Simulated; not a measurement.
Born–Oppenheimer molecular dynamics of F3H3SSi (8 atoms, charge 0, multiplicity 1). It starts at the highest image of a converged band. Of that band: Neighbouring images differ by up to 1.5 eV, so the band resolves the path poorly. A vibrational analysis at the climbing image gives one clearly imaginary mode, 994i cm⁻¹: a first-order saddle point.

All numbers below come from RKS r2SCAN-D4/def2-SVP.

```
ensemble                      : NVE (velocity Verlet)
time step                     : 0.5 fs
steps asked                   : 200
starting velocities drawn for : 100 K
seed                          : 4928
```

First frame:

```xyz
8
Properties=species:S:1:pos:R:3
Si -0.314 -0.014 -0.090
H -0.026 -0.042 1.576
F 1.294 -0.258 -0.123
F -0.356 1.461 -0.729
F -0.742 -1.339 -0.903
S -2.506 0.274 0.718
H -2.721 -1.057 0.844
H -1.002 0.101 1.569
```

(1) How far do the bonds stretch over the last three quarters of this one trajectory? (Pairs bonded in most of those frames.)

## Answers

(1) 
```json
{"bond": "Si1–F3", "mean (Å)": "1.620", "spread (Å)": "0.021", "shortest": "1.59", "longest": "1.65"}
{"bond": "Si1–F4", "mean (Å)": "1.613", "spread (Å)": "0.018", "shortest": "1.58", "longest": "1.64"}
{"bond": "Si1–F5", "mean (Å)": "1.619", "spread (Å)": "0.022", "shortest": "1.59", "longest": "1.67"}
{"bond": "Si1–S6", "mean (Å)": "2.110", "spread (Å)": "0.071", "shortest": "2.00", "longest": "2.29"}
{"bond": "H2–H8", "mean (Å)": "0.764", "spread (Å)": "0.004", "shortest": "0.76", "longest": "0.77"}
{"bond": "S6–H7", "mean (Å)": "1.353", "spread (Å)": "0.010", "shortest": "1.34", "longest": "1.37"}
```

Mean temperature of the second half: 2162 K. The conserved energy stayed within 0.043 meV per atom of its start (net change 0.014 meV per atom), so the integration is sound. The system heated up, since it started high on the potential surface and ran downhill. A run of 0.1 ps of so small a system gives no equilibrium averages. The orbitals stay closed-shell, which can raise the energy where a bond breaks towards radicals; this wasn't checked here.

The run took 8.3 min on 2 threads of Intel(R) Xeon(R) Platinum 8259CL CPU @ 2.50GHz (Skylake/Cascade Lake) (shared host), peak memory 0.18 GiB.
